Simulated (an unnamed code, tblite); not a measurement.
Removing and adding an electron: Cu(NH3)2(NCS)2 (C₂H₆CuN₄S₂). The state is a doublet with charge 0. Geometry: r2SCAN-D4/def2-SVP. The unnamed code, gas phase; energy differences of separate SCF runs; the oxidised species is a triplet (the singlet lies 0.27 eV higher at PBE0-D4/def2-TZVP); the reduced species is a singlet (the triplet lies 2.17 eV higher at PBE0-D4/def2-TZVP).

Cartesian coordinates in Å:
```
Cu -0.014 0.201 -0.027
N -0.207 1.331 -1.799
H 0.646 1.639 -2.270
H -0.845 2.130 -1.790
H -0.640 0.613 -2.386
N -0.009 1.782 1.373
H 0.483 1.304 2.133
H -0.905 2.107 1.743
H 0.538 2.614 1.144
N 1.212 -0.776 1.084
C 1.455 -1.931 1.307
S 1.820 -3.455 1.629
N -1.078 -1.193 -0.812
C -1.155 -2.388 -0.716
S -1.300 -3.978 -0.614
```

The xTB rows come from tblite. HOMO above LUMO, or a gap near zero within one spin, warns that the state may not be the lowest or that an electron is smeared out. No other spin state of charge 0 was run. The order of the spin states hangs on the level: the singlet lies 0.22 eV below the triplet at LDA (SPW92)/def2-TZVP, but 0.27 eV above it at PBE0-D4/def2-TZVP. The singlet is doubtful at PBE0-D4/def2-TZVP (restricted singlet with a triplet 0.27 eV lower at the same geometry).

```tsv
level	−HOMO (eV)	vertical IE (eV)	−LUMO (eV)	vertical EA (eV)	HOMO–LUMO gap (eV)	IE − EA (eV)	remarks
GFN1-xTB	–	12.64	–	7.17	–	5.47	–
GFN2-xTB	–	12.22	–	6.88	–	5.34	–
LDA (SPW92)/def2-TZVP	5.12	7.55	4.48	1.99	0.65	5.56	HOMO above zero (-1 singlet), gap within one spin near zero (+1 triplet), lower spin may lie lower (+1 triplet)
PBE-D4/def2-TZVP	4.93	7.34	4.19	1.74	0.74	5.59	HOMO above zero (-1 singlet), gap within one spin near zero (+1 triplet)
PBE0-D4/def2-TZVP	5.97	7.60	3.42	1.91	2.55	5.70	–
```

   A HOMO above zero means that the electron is unbound at that level or that self-interaction error raises the level; the energy of removing that electron tells which. HOMO and LUMO are the levels of the spin that leaves or enters (xTB has no such levels and no spin-polarisation term). Other spin states of the ions may lie lower, which would lower the ionisation energy or raise the affinity. Raw xTB energy differences between charge states are shifted by several eV; the methods need an empirical correction for them. Sets without diffuse functions give affinities that are too small.

Cost: timed runs behind this (inputs of 15 atoms), on Arm Neoverse V2. Of these: PBE-D4/def2-TZVP single point in the unnamed code (3 runs), 6.5 to 16 s each on 4 threads; PBE0-D4/def2-TZVP single point in the unnamed code (3 runs), 13 s to 3 min each on 4 threads. The times give a sense of scale, and aren't a controlled comparison. The hosts were shared, so the times are rough. The unnamed code was a development build.
